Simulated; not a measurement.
Results of a calculation; reference values are marked as such.
Species: Am39+. Configuration: [Kr] 4d10 4f10 (the NIST ground configuration). Code: a radial shooting solver on a logarithmic mesh with Libxc functionals. Model: scalar-relativistic Kohn-Sham, BLYP, spin-polarised, spherical densities, finite nucleus; open shells are filled with parallel spins first (spin-orbit coupling, left out, can overturn this in heavy ions); Fermi nuclear charge, rms radius 5.9048 fm.

Unscreened Slater integrals over Kohn-Sham orbitals (hartree). They are taken over the spin-up orbitals.

F0(4f,4f): 2.9576
F2(4f,4f): 1.5663
F4(4f,4f): 1.0220
F6(4f,4f): 0.74768
F0(4f,4d): 2.8372
F2(4f,4d): 1.4162
F4(4f,4d): 0.92009
G1(4f,4d): 1.4835
G3(4f,4d): 1.0131
G5(4f,4d): 0.74123
F0(4f,4p): 2.8618
F2(4f,4p): 1.4490
G2(4f,4p): 1.1748
G4(4f,4p): 0.85493
F0(4d,4d): 2.7747
F2(4d,4d): 1.4159
F4(4d,4d): 0.96096
F0(4d,4p): 2.7942
F2(4d,4p): 1.4341
G1(4d,4p): 1.7970
G3(4d,4p): 1.1448
F0(4p,4p): 2.8207
F2(4p,4p): 1.4702

Derived for the open shells (J is the average intra-shell exchange parameter used in DFT+U). 4f: F4/F2 = 0.652, F6/F2 = 0.477, J = (286 F2 + 195 F4 + 250 F6)/6435 = 0.1296 hartree.

The calculation behind this took 0.29 s (wall time) on one thread (processor not recorded).
